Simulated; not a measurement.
Values are calculated unless marked as measured or tabulated.
Rf II, 103 electrons, occupied as [Hg] 5f14 6p5 6d1 7s2 7d1 (not the ground configuration).

Level of theory: scalar-relativistic Kohn-Sham, SCAN, spin-unpolarised, spherical densities, finite nucleus; meta-GGA in the generalised Kohn-Sham scheme; Fermi nuclear charge, rms radius 5.95 fm (estimated from 0.836 A^(1/3) + 0.57 fm) (a radial shooting solver on a logarithmic mesh with Libxc functionals).

Energy parts (eV):
| part | energy |
|---|---|
| total | -1046679.64 |
| kinetic | 1309219.96 |
| electron-nucleus | -2719818.72 |
| Hartree | 380060.28 |
| exchange-correlation | -16141.15 |

Orbitals (lengths in bohr, moments of r in powers of bohr):
orbital  occ.  eigenvalue (eV)   <1/r>      <r>      <r^2>
1s          2        -157820.3   156.3  0.01124  0.0001811
2s          2        -31069.80   36.96  0.04710   0.002658
2p          6        -24479.87   28.36  0.04576   0.002576
3s          2        -8172.982   13.41   0.1221    0.01711
3p          6        -6387.394   11.05   0.1294    0.01948
3d         10        -5123.085   10.07   0.1188    0.01647
4s          2        -2249.728   5.870   0.2614    0.07709
4p          6        -1668.569   4.969   0.2872    0.09365
4d         10        -1184.391   4.469   0.2968     0.1012
4f         14        -708.9580   4.122   0.2852    0.09414
5s          2        -546.9649   2.731   0.5263     0.3095
5p          6        -359.2115   2.299   0.5993     0.4028
5d         10        -189.6516   1.946   0.6864     0.5345
6s          2         -94.1160   1.165    1.145      1.465
6p          5         -50.4618  0.8937    1.441      2.329
5f         14         -35.1363   1.420   0.9285      1.031
7s          2         -17.0628  0.4567    2.789      8.701
6d          1         -15.6614  0.5893    2.149      5.319
7d          1          -3.6649  0.1775    6.889      52.81

The highest occupied level is 7d at -3.665 eV. The electron density at the nucleus is 1.95e+07 e/bohr^3 (large components only).

Time and hardware: the run behind this took 0.24 s of wall time on one thread (processor not recorded).
